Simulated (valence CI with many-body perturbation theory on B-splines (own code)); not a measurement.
# E1 line list for Fm XCVI

Calculated by relativistic CI+MBPT: three valence electrons over a frozen Dirac-Fock core [He], a basis of 11 s, 11 p, 10 d, 8 f, 5 g, 2 h functions for each j, with the one-electron correlation potential Σ1 (screened to all orders), the two-electron term Σ2, the three-electron term Σ3, Breit, model QED; selected single and double excitations, second order for the rest, scaled by the run's own slope (own B-spline code, finite nucleus).

The last digits are not significant, and no measured levels were compared; by estimate large intervals hold to a few tenths of a per cent, small ones and those within an open d or f shell to about a per cent.

Lines 201 to 250 of 560 in falling wavelength, among levels below 283830 × 10³ cm⁻¹, chosen from the strongest by gf and those to the six lowest levels. Wavelengths and rates use the calculated energies. Electric multipoles are in the length gauge, E1 and E2 with the static RPA response of the core. Weak lines are less certain than strong ones. Lines between different terms over intervals too small for the method are left out, as are lines whose strength nearly cancels. The highest levels of a list are the least certain.

Levels are named by their leading jj configuration (3d3/2^4 stands for four electrons in 3d with j = 3/2), which in mixed levels can hold well under half, so a name can repeat and another be missing. Letters in brackets count levels of one name in rising energy.

| λ vac (nm) | Upper | Lower | A (s⁻¹) | S (a.u.) |
| --- | --- | --- | --- | --- |
| 0.4045 | (2s 2p1/2 5f5/2) J=3/2 | (2s 2p1/2 4d3/2) J=3/2 [b] | 4.99e+13 | 6.52e-03 |
| 0.4044 | (2p1/2^2 5f5/2) J=5/2 | (2p1/2^2 4d3/2) J=3/2 | 2.07e+14 | 4.06e-02 |
| 0.4041 | (2s 2p1/2 5f5/2) J=5/2 [a] | (2s 2p1/2 4d3/2) J=3/2 [a] | 2.02e+14 | 3.94e-02 |
| 0.4039 | (2s^2 5f5/2) J=5/2 | (2s^2 4d3/2) J=3/2 | 2.07e+14 | 4.04e-02 |
| 0.4038 | (2s 2p1/2 5f5/2) J=7/2 | (2s 2p1/2 4d3/2) J=5/2 | 2.05e+14 | 5.32e-02 |
| 0.4037 | (2s 2p1/2 5f5/2) J=5/2 [b] | (2s 2p1/2 4d3/2) J=5/2 | 3.40e+13 | 6.63e-03 |
| 0.4019 | (2p1/2^2 5d5/2) J=5/2 | (2p1/2^2 4p3/2) J=3/2 | 1.18e+14 | 2.26e-02 |
| 0.4014 | (2s 2p1/2 5d5/2) J=3/2 | (2s 2p1/2 4p3/2) J=1/2 | 8.86e+13 | 1.13e-02 |
| 0.4014 | (2s 2p1/2 5d5/2) J=7/2 | (2s 2p1/2 4p3/2) J=5/2 | 1.18e+14 | 3.01e-02 |
| 0.4014 | (2s 2p1/2 5d5/2) J=5/2 [b] | (2s 2p1/2 4p3/2) J=3/2 [b] | 9.96e+13 | 1.91e-02 |
| 0.4013 | (2s 2p1/2 5d5/2) J=5/2 [a] | (2s 2p1/2 4p3/2) J=3/2 [a] | 1.18e+14 | 2.25e-02 |
| 0.4013 | (2s 2p1/2 5d5/2) J=3/2 | (2s 2p1/2 4p3/2) J=3/2 [b] | 2.76e+13 | 3.52e-03 |
| 0.4012 | (2s 2p1/2 5d5/2) J=5/2 [b] | (2s 2p1/2 4p3/2) J=5/2 | 1.81e+13 | 3.46e-03 |
| 0.4009 | (2s^2 5d5/2) J=5/2 | (2s^2 4p3/2) J=3/2 | 1.18e+14 | 2.25e-02 |
| 0.3647 | (2s 2p1/2 5p1/2) J=3/2 | (2s 2p1/2 4s) J=1/2 [b] | 3.64e+13 | 3.49e-03 |
| 0.3639 | (2p1/2^2 5p1/2) J=1/2 | (2p1/2^2 4s) J=1/2 | 8.26e+13 | 3.93e-03 |
| 0.3633 | (2s 2p1/2 5p1/2) J=1/2 [a] | (2s 2p1/2 4s) J=1/2 [a] | 8.14e+13 | 3.85e-03 |
| 0.3632 | (2s 2p1/2 5p1/2) J=3/2 | (2s 2p1/2 4s) J=3/2 | 4.68e+13 | 4.43e-03 |
| 0.3626 | (2s^2 5p1/2) J=1/2 | (2s^2 4s) J=1/2 | 8.39e+13 | 3.95e-03 |
| 0.3622 | (2s 2p1/2 5p1/2) J=1/2 [b] | (2s 2p1/2 4s) J=3/2 | 7.25e+13 | 3.40e-03 |
| 0.3310 | (2s 2p1/2 5d3/2) J=3/2 [b] | (2s 2p1/2 4p1/2) J=1/2 [b] | 3.55e+13 | 2.54e-03 |
| 0.3309 | (2s 2p1/2 5d3/2) J=1/2 | (2s 2p1/2 4p1/2) J=1/2 [b] | 5.38e+13 | 1.93e-03 |
| 0.3298 | (2p1/2^2 5d3/2) J=3/2 | (2p1/2^2 4p1/2) J=1/2 | 6.32e+13 | 4.48e-03 |
| 0.3296 | (2s^2 5d3/2) J=3/2 | (2s^2 4p1/2) J=1/2 | 6.34e+13 | 4.48e-03 |
| 0.3295 | (2s 2p1/2 5d3/2) J=3/2 [a] | (2s 2p1/2 4p1/2) J=1/2 [a] | 6.18e+13 | 4.37e-03 |
| 0.3294 | (2s 2p1/2 5d3/2) J=5/2 | (2s 2p1/2 4p1/2) J=3/2 | 6.34e+13 | 6.71e-03 |
| 0.3291 | (2s 2p1/2 5d3/2) J=3/2 [b] | (2s 2p1/2 4p1/2) J=3/2 | 2.77e+13 | 1.95e-03 |
| 0.3262 | (2s 2p1/2 5p3/2) J=5/2 | (2s 2p1/2 4s) J=3/2 | 2.22e+13 | 2.28e-03 |
| 0.2207 | (2s 2p1/2 4p1/2) J=3/2 | (2s 2p1/2 3d3/2) J=5/2 | 8.54e+13 | 1.81e-03 |
| 0.2203 | (2s 2p1/2 4s) J=3/2 | (2s 2p1/2 3p3/2) J=3/2 [b] | 6.96e+13 | 1.47e-03 |
| 0.2200 | (2s 2p1/2 4s) J=1/2 [a] | (2s 2p1/2 3p3/2) J=3/2 [a] | 3.12e+14 | 3.28e-03 |
| 0.2200 | (2s 2p1/2 4s) J=1/2 [b] | (2s 2p1/2 3p3/2) J=1/2 | 1.38e+14 | 1.45e-03 |
| 0.2200 | (2s 2p1/2 4s) J=3/2 | (2s 2p1/2 3p3/2) J=5/2 | 2.36e+14 | 4.95e-03 |
| 0.2199 | (2p1/2^2 4s) J=1/2 | (2p1/2^2 3p3/2) J=3/2 | 2.43e+14 | 2.55e-03 |
| 0.2198 | (2s 2p1/2 4s) J=1/2 [b] | (2s 2p1/2 3p3/2) J=3/2 [b] | 1.79e+14 | 1.88e-03 |
| 0.2198 | (2s^2 4s) J=1/2 | (2s^2 3p3/2) J=3/2 | 3.22e+14 | 3.37e-03 |
| 0.2012 | (2s 2p1/2 4f5/2) J=5/2 [b] | (2s 2p1/2 3d5/2) J=5/2 [b] | 4.87e+13 | 1.17e-03 |
| 0.2012 | (2p1/2^2 4f5/2) J=5/2 | (2p1/2^2 3d5/2) J=5/2 | 7.63e+13 | 1.84e-03 |
| 0.2009 | (2s 2p1/2 4f5/2) J=5/2 [a] | (2s 2p1/2 3d5/2) J=5/2 [a] | 6.91e+13 | 1.66e-03 |
| 0.2009 | (2s 2p1/2 4f5/2) J=7/2 | (2s 2p1/2 3d5/2) J=7/2 | 6.24e+13 | 2.00e-03 |
| 0.2009 | (2s^2 4f5/2) J=5/2 | (2s^2 3d5/2) J=5/2 | 6.72e+13 | 1.61e-03 |
| 0.1998 | (2s 2p1/2 4f7/2) J=7/2 [a] | (2s 2p1/2 3d5/2) J=5/2 [b] | 5.45e+13 | 1.71e-03 |
| 0.1989 | (2s 2p1/2 4f7/2) J=5/2 | (2s 2p1/2 3d5/2) J=3/2 | 6.57e+14 | 1.53e-02 |
| 0.1987 | (2p1/2 2p3/2 3d3/2) J=7/2 | (2s 2p1/2 3d5/2) J=5/2 [b] | 5.54e+13 | 1.72e-03 |
| 0.1986 | (2p1/2 2p3/2 3d3/2) J=5/2 [b] | (2s 2p1/2 3d5/2) J=3/2 | 1.10e+14 | 2.56e-03 |
| 0.1985 | (2p1/2^2 4f7/2) J=7/2 | (2p1/2^2 3d5/2) J=5/2 | 1.17e+15 | 3.60e-02 |
| 0.1984 | (2s 2p1/2 4f7/2) J=5/2 | (2s 2p1/2 3d5/2) J=5/2 [b] | 1.16e+14 | 2.69e-03 |
| 0.1984 | (2s 2p1/2 4f7/2) J=7/2 [b] | (2s 2p1/2 3d5/2) J=5/2 [b] | 9.36e+14 | 2.89e-02 |
| 0.1981 | (2s 2p1/2 4f7/2) J=7/2 [a] | (2s 2p1/2 3d5/2) J=5/2 [a] | 1.07e+15 | 3.29e-02 |
| 0.1980 | (2s^2 4f7/2) J=7/2 | (2s^2 3d5/2) J=5/2 | 1.09e+15 | 3.35e-02 |

Time and hardware: the run behind this took 73 s (wall time) on one thread of Arm Neoverse V2. The host was shared with other jobs.
